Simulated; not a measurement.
Results of a calculation; reference values are marked as such.
Q: Cm3+, configuration [Rn] 5f7. Level of theory: Dirac Kohn-Sham, PBE, spin-unpolarised, spherical densities, point nucleus; open shells are shared between the two j in proportion to 2j + 1; speed of light set to 13703.6 atomic units (100 times the physical value, a model run) (a radial shooting solver on a logarithmic mesh with Libxc functionals). Some entries of the table are withheld. Estimate them.

| orbital | occ. | eigenvalue (hartree) | <r^2> (bohr^2) |
|---|---|---|---|
| 1s1/2 | 2 | -4034.092 | 0.0003312 |
| 2s1/2 | 2 | -706.5271 | 0.005069 |
| 2p1/2 | 2 | (1) | 0.003718 |
| 2p3/2 | 4 | (2) | 0.003718 |
| 3s1/2 | 2 | -181.2159 | 0.03035 |
| 3p1/2 | 2 | (3) | 0.02762 |
| 3p3/2 | 4 | (4) | 0.02762 |
| 3d3/2 | 4 | -150.1726 | (5) |
| 3d5/2 | 6 | -150.1719 | (6) |
| 4s1/2 | 2 | -47.39892 | 0.1343 |
| 4p1/2 | 2 | -42.32615 | 0.1342 |
| 4p3/2 | 4 | -42.32542 | 0.1342 |
| 4d3/2 | 4 | -32.84707 | 0.1317 |
| 4d5/2 | 6 | -32.84689 | 0.1317 |
| 4f5/2 | 6 | -19.65331 | 0.1208 |
| 4f7/2 | 8 | -19.65325 | 0.1208 |
| 5s1/2 | 2 | -11.08027 | 0.5544 |
| 5p1/2 | 2 | (7) | 0.6004 |
| 5p3/2 | 4 | (8) | 0.6004 |
| 5d3/2 | 4 | -5.49987 | 0.7340 |
| 5d5/2 | 6 | -5.49983 | 0.7340 |
| 6s1/2 | 2 | -2.28827 | 2.730 |
| 6p1/2 | 2 | (9) | 3.388 |
| 6p3/2 | 4 | (10) | 3.388 |
| 5f5/2 | 3 | -1.38915 | 1.462 |
| 5f7/2 | 4 | -1.38915 | 1.462 |
| 6d3/2 | 0 | -0.89024 | 6.193 |
| 6d5/2 | 0 | -0.89023 | 6.193 |
| 7s1/2 | 0 | -0.73658 | 13.39 |

A: 
(1) 2p1/2 eigenvalue (hartree): -684.6065
(2) 2p3/2 eigenvalue (hartree): -684.5944
(3) 3p1/2 eigenvalue (hartree): -170.3937
(4) 3p3/2 eigenvalue (hartree): -170.3910
(5) 3d3/2 <r^2> (bohr^2): 0.02081
(6) 3d5/2 <r^2> (bohr^2): 0.02081
(7) 5p1/2 eigenvalue (hartree): -9.06060
(8) 5p3/2 eigenvalue (hartree): -9.06042
(9) 6p1/2 eigenvalue (hartree): -1.71600
(10) 6p3/2 eigenvalue (hartree): -1.71597

Run time: the calculation behind this took 0.22 s on one thread of Arm Neoverse V2. The host was shared with other jobs, which can slow a run.
